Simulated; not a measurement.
## Nudged elastic band run: B$_{9}$CN$_{9}$O

input.yaml

```yaml
crystal:
  lattice:
    - [7.53, 0.0, 0.0]
    - [-3.765, 6.521171, 0.0]
    - [0.0, 0.0, 13.0]
  atoms:
    - { symbol: B, position: [0.00317973, -0.00667778, 0.06443627] }
    - { symbol: "N", position: [0.22537231, 0.10444068, 0.06441154] }
    - { symbol: B, position: [0.00319628, 0.32670685, 0.06439674] }
    - { symbol: "N", position: [0.22536497, 0.43778352, 0.06430745] }
    - { symbol: B, position: [0.00319556, 0.66004057, 0.06453967] }
    - { symbol: "N", position: [0.22536416, 0.77111182, 0.06440609] }
    - { symbol: B, position: [0.33651515, -0.00668596, 0.06439597] }
    - { symbol: "N", position: [0.55869543, 0.10445574, 0.06424165] }
    - { symbol: B, position: [0.33649473, 0.32668751, 0.06432192] }
    - { symbol: "N", position: [0.55870308, 0.43779163, 0.06432057] }
    - { symbol: B, position: [0.33656442, 0.66006921, 0.06427786] }
    - { symbol: "N", position: [0.55867968, 0.77108177, 0.06392131] }
    - { symbol: B, position: [0.66967469, -0.00677735, 0.06452256] }
    - { symbol: "N", position: [0.89203036, 0.10444114, 0.06452945] }
    - { symbol: B, position: [0.66975842, 0.32662768, 0.06437471] }
    - { symbol: "N", position: [0.8920399, 0.43777124, 0.06458338] }
    - { symbol: B, position: [0.66975876, 0.66005431, 0.0643078] }
    - { symbol: "N", position: [0.89204771, 0.7711295, 0.06455334] }
    - { symbol: C, position: [0.74640063, 0.03751583, 0.31699301] }
    - { symbol: O, position: [0.87896374, 0.14802619, 0.36723612] }
basis:
  ecutwfc: 420.0
kpoints:
  mp_grid: { grid: [2, 2, 1] }
hamiltonian:
  xc: pbesol
scf:
  occupations: { method: gaussian, width: 0.05 }
  lower_state_search: "off"
neb:
  images: 5
  f_tol: 0.03
  initial_path: idpp
  max_iterations: 32
  final_atoms:
    - { symbol: B, position: [-0.00490714, -0.00729398, 0.06162326] }
    - { symbol: "N", position: [0.21725809, 0.10380679, 0.06155352] }
    - { symbol: B, position: [-0.00478816, 0.32612186, 0.06168223] }
    - { symbol: "N", position: [0.21729332, 0.43716046, 0.0610936] }
    - { symbol: B, position: [-0.00490836, 0.65940653, 0.06164367] }
    - { symbol: "N", position: [0.2172581, 0.77047818, 0.06155481] }
    - { symbol: B, position: [0.32831826, -0.00732856, 0.06159361] }
    - { symbol: "N", position: [0.55060627, 0.10381599, 0.0615465] }
    - { symbol: B, position: [0.32831629, 0.32605744, 0.06143175] }
    - { symbol: "N", position: [0.55058954, 0.4371443, 0.06144734] }
    - { symbol: B, position: [0.32831499, 0.65928627, 0.06142872] }
    - { symbol: "N", position: [0.55058925, 0.7704712, 0.06143195] }
    - { symbol: B, position: [0.66165389, -0.0073608, 0.06143867] }
    - { symbol: "N", position: [0.8839017, 0.10379655, 0.06160749] }
    - { symbol: B, position: [0.66166186, 0.32604463, 0.06146256] }
    - { symbol: "N", position: [0.88390513, 0.43712845, 0.06163863] }
    - { symbol: B, position: [0.66168868, 0.65935653, 0.06149989] }
    - { symbol: "N", position: [0.88393726, 0.77048094, 0.06165032] }
    - { symbol: C, position: [0.90232289, 0.27422288, 0.30960876] }
    - { symbol: O, position: [0.74254385, 0.19053802, 0.34383202] }
  order_check: true
```

Command:

```bash
$ dft run input.yaml --threads 1 --pin off --max-ram 3072MiB --backend cpu --events-out ev --progress --plain --runs-dir out
```

Output, in part (warnings, iteration lines):

```
NEB end point (image 0): max|allowed force component| = 2.511e-2 eV/Å (the criterion of neb.relax_end_points is 1.000e-2)
NEB end point (image 6): max|allowed force component| = 1.174e-3 eV/Å (the criterion of neb.relax_end_points is 1.000e-2)
NEB iter   1: max|band force component| = 8.456e0 eV/Å  barrier→ = 0.3392 eV  barrier← = 0.3409 eV  Δτ_max = 0.2000 Å  (56 SCF iters)
NEB iter   2: max|band force component| = 2.605e-1 eV/Å  barrier→ = 0.0139 eV  barrier← = 0.0156 eV  CI = image 3  Δτ_max = 0.1815 Å  (40 SCF iters)
NEB iter   3: max|band force component| = 1.445e-1 eV/Å  barrier→ = 0.0096 eV  barrier← = 0.0113 eV  CI = image 3  Δτ_max = 0.1036 Å  (37 SCF iters)
NEB iter   4: max|band force component| = 1.146e-1 eV/Å  barrier→ = 0.0082 eV  barrier← = 0.0100 eV  CI = image 3  Δτ_max = 0.0744 Å  (33 SCF iters)
NEB iter   5: max|band force component| = 1.728e-1 eV/Å  barrier→ = 0.0077 eV  barrier← = 0.0094 eV  CI = image 3  Δτ_max = 0.0371 Å  (32 SCF iters)
NEB iter   6: max|band force component| = 9.666e-2 eV/Å  barrier→ = 0.0075 eV  barrier← = 0.0092 eV  CI = image 3  Δτ_max = 0.0731 Å  (30 SCF iters)
NEB iter   7: max|band force component| = 1.050e-1 eV/Å  barrier→ = 0.0071 eV  barrier← = 0.0088 eV  CI = image 3  Δτ_max = 0.0364 Å  (33 SCF iters)
NEB iter   8: max|band force component| = 9.191e-2 eV/Å  barrier→ = 0.0068 eV  barrier← = 0.0085 eV  CI = image 3  Δτ_max = 0.0728 Å  (30 SCF iters)
NEB iter   9: max|band force component| = 6.934e-2 eV/Å  barrier→ = 0.0061 eV  barrier← = 0.0078 eV  CI = image 3  Δτ_max = 0.1458 Å  (33 SCF iters)
NEB iter  10: max|band force component| = 3.787e-2 eV/Å  barrier→ = 0.0049 eV  barrier← = 0.0066 eV  CI = image 3  Δτ_max = 0.2000 Å  (33 SCF iters)
NEB iter  11: max|band force component| = 2.863e-2 eV/Å  barrier→ = 0.0042 eV  barrier← = 0.0059 eV  CI = image 3  CI's point: of a kind that is not told: the force calls were inconclusive, a negative curvature could not be distinguished from the path's own, the only one lies far off the path, or fixed occupations may fill a level only in part  Δτ_max = 0.0000 Å  (353 SCF iters)
```

The run converged. The top lies less than 8 meV above the higher end, about what the thresholds resolve: that end is a shoulder or a very shallow well. By the program's own check the climbing image is of a kind that is not told: the force calls were inconclusive, a negative curvature could not be distinguished from the path's own, the only one lies far off the path, or fixed occupations may fill a level only in part (lowest curvatures found: -0.02 and 0.02 eV/Å²). Limits of this set-up: slab without dipole correction, no dispersion correction for a molecule that may bind weakly.

Final band:

| image | path coordinate (Å) | energy (eV) |
| --- | --- | --- |
| 0 | 0.00 | 0.000 |
| 1 | 0.55 | -0.001 |
| 2 | 1.10 | 0.002 |
| 3 | 1.66 | 0.004 |
| 4 | 2.10 | 0.003 |
| 5 | 2.55 | -0.001 |
| 6 | 3.00 | -0.002 |

Time of the run: 11 min on 1 thread of Arm Neoverse V2, with other jobs on the host, peak memory 1.1 GiB.
